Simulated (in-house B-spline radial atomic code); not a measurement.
## Ionising the einsteinium ion Es⁸⁺ with different functionals

Computed with an all-electron radial atomic-structure program (B-spline basis): four-component Dirac-Coulomb Hamiltonian, Fermi nucleus of rms radius 5.85048 fm, spin-restricted, spherical fractional occupations for the functionals. The ionisation energy is the difference of two self-consistent energies, [Rn] 5f5 → [Rn] 5f4, without Breit or QED terms; ε is the level of the shell that loses the electron (mean over j). The electron is taken from both j subshells in proportion to 2j + 1, so the result is a j average, not the step between ground levels.

Hybrids are left out here: with spherical fractional occupations of an open shell their exact exchange keeps a self-interaction that integer-occupation calculations don't have.

```
           method  rung  ΔSCF (eV)  -ε(5f) (eV)
         LDA VWN5   LDA     137.51       126.82
 relativistic LDA   LDA     137.77       127.08
         LDA PW92   LDA     137.49       126.81
LDA exchange-only   LDA     135.43       124.76
              PBE   GGA          ?            ?
           PBEsol   GGA          ?            ?
             BLYP   GGA     136.89       126.22
             RPBE   GGA     137.20       126.52
             PW91   GGA     137.31       126.63
             BP86   GGA     137.32       126.64
             AM05   GGA     137.34       126.65
             OLYP   GGA     138.02       127.30
```

(1) What does PBEsol give?

(2) What does PBE give?

(3) How do they compare with the NIST value?

## Answers

(1) ΔSCF 137.28 eV, and -ε(5f) = 126.59 eV.

(2) ΔSCF 137.23 eV, and -ε(5f) = 126.55 eV.

(3) NIST lists 137 eV ± 2.2 (tabulated theory, ground level to ground level). Errors run from -1.57 to +1.02 eV; all lie within about twice that uncertainty, so the table can't rank the methods.

Cost: 12 timed runs behind this took 2.3 to 2.7 s of wall time each (median 2.6 s), on one thread (processor not recorded).
